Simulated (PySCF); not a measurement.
## Spinor energies of Am⁵²⁺ (americium, charge +52)

Start: [Kr] 4d7; 4d3/2 filled at m_j = -3/2, -1/2, +1/2, +3/2; 4d5/2 filled at m_j = +1/2, +3/2, +5/2. Calculated with PySCF 2.14 in an uncontracted even-tempered set (16 s from 8 bohr⁻², ratio 2.8; 14 p from 10 bohr⁻², ratio 2.8; 9 d from 10 bohr⁻², ratio 2.8; 3 f from 43 bohr⁻², ratio 3): generalised Hartree-Fock with the X2C-1e Hamiltonian and a Gaussian nucleus; one run each with spin-orbit coupling (SO) switched off, then screened by Boettger's factors.

| spinor shell | electrons | ε, spin-free (eV) | ε, screened SO (eV) | weight of nominal j (screened SO) | rms radius, screened SO (bohr) |
| --- | --- | --- | --- | --- | --- |
| 1s1/2 | 2 | -128459.7 | -128360.2 | 1.000 | 0.0145 |
| 2s1/2 | 2 | -26657.0 | -26624.0 | 1.000 | 0.0589 |
| 2p1/2 | 2 | -22438.9 | -25775.9 | 1.000 | 0.0492 |
| 2p3/2 | 4 | -22438.9 | -21278.0 | 1.000 | 0.0592 |
| 3s1/2 | 2 | -8809.1 | -8797.2 | 1.000 | 0.149 |
| 3p1/2 | 2 | -7622.2 | -8416.5 | 1.000 | 0.141 |
| 3p3/2 | 4 | -7622.2 | -7334.2 | 1.000 | 0.160 |
| 3d3/2 | 4 | -6629.8 | -6757.4 | 1.000 | 0.138 |
| 3d5/2 | 6 | -6629.8 | -6536.0 | 1.000 | 0.143 |
| 4s1/2 | 2 | -3946.0 | -3941.5 | 1.000 | 0.310 |
| 4p1/2 | 2 | -3513.0 | -3779.4 | 1.000 | 0.305 |
| 4p3/2 | 4 | -3513.0 | -3413.9 | 1.000 | 0.341 |
| 4d3/2 | 4 | -3133.3 | -3171.2 | 0.998 | 0.321 |
| 4d5/2 | 3 | -3133.3 | -3102.7 | 0.998 | 0.330 |

```csv
quantity,spin-free,screened SO
E (hartree),-28400.82453,-28509.98096
M_J,9/2,9/2
⟨J²⟩,24.750,24.751
⟨L²⟩,12.000,16.638
⟨S²⟩,3.750,2.633
```

Each row is a mean over spinors that exchange with the open shell spreads.

Breit and QED terms are absent; they matter most for the inner s and p1/2 levels.

Densities and radii are taken from the X2C orbitals without a picture-change correction, which distorts them close to the nucleus.

Without spin-orbit coupling the j labels of p, d and f shells carry no meaning; the spin-free column gives the mean over the occupied spinors of each nl shell.

Of two timed runs behind this, the shorter took 9.1 s of wall time and the longer 23 s, on one thread of Arm Neoverse N1. The hosts were shared with other jobs. Work shared with other runs, such as the integrals, isn't counted.
